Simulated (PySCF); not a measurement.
# How exact exchange moves a shielding

Molecule: `[H]/N=C\C(=C)[SiH2]F`, C3H6FNSi.

Geometry:
| atom | x (Å) | y (Å) | z (Å) |
| --- | --- | --- | --- |
| C1 | -0.004 | 1.650 | -1.100 |
| C2 | -0.319 | 0.570 | -0.363 |
| C3 | -1.715 | 0.082 | -0.340 |
| N4 | -2.223 | -0.799 | 0.420 |
| Si5 | 1.037 | -0.343 | 0.548 |
| F6 | 0.521 | -0.682 | 2.060 |
| H7 | 1.010 | 2.061 | -1.131 |
| H8 | -0.760 | 2.171 | -1.700 |
| H9 | -2.385 | 0.562 | -1.077 |
| H10 | -1.533 | -1.161 | 1.089 |
| H11 | 2.245 | 0.521 | 0.629 |
| H12 | 1.348 | -1.650 | -0.095 |

GIAO shieldings (ppm, equivalent atoms averaged) in PySCF 2.14.0 with density-fitted response routines on the PBE0-D3(BJ)/def2-SVP geometry, basis pcSseg-1, gas phase, non-relativistic:

| functional | exact exchange (%) | σ(Si5) | σ(F6) |
| --- | --- | --- | --- |
| BLYP | 0 | 324.5 | 372.5 |
| BP86 | 0 | 329.3 | 376.2 |
| PBE | 0 | 329.3 | 375.7 |
| B3LYP | 20 | 339.3 | 382.2 |
| PBE0 | 25 | 348.5 | 387.1 |
| mPW1PW91 | 25 | 348.0 | 387.5 |
| HF | 100 | 403.2 | 406.3 |

**Question.** Fit each shielding as a line in the percentage of exact exchange.

**Answer.** σ(Si5) = 327.6 + 0.76 x (rms 2.2 ppm); σ(F6) = 376.3 + 0.32 x (rms 2.3 ppm). The functionals also differ in their semilocal parts, which the line can't hold; Hartree–Fock has no correlation at all.

**Question.** What does the line predict for BHandHLYP (50 %), and what does the run give?

**Answer.** σ(Si5): 365.6 predicted, 362.2 computed; σ(F6): 392.3 predicted, 393.0 computed ppm.

Wall-clock times with 12 atoms in the input: HF/pcSseg-1 NMR shielding, 3.4 s; PBE0/pcSseg-1 NMR shielding, 7.1 s; mPW1PW91/pcSseg-1 NMR shielding, 7.2 s; BHandHLYP/pcSseg-1 NMR shielding, 7.2 s; B3LYP/pcSseg-1 NMR shielding, 8.7 s; BLYP/pcSseg-1 NMR shielding, 11 s; BP86/pcSseg-1 NMR shielding, 11 s. They ran on one thread of Intel Xeon 6975P-C. This isn't a like-for-like benchmark. The hosts were shared with other jobs.
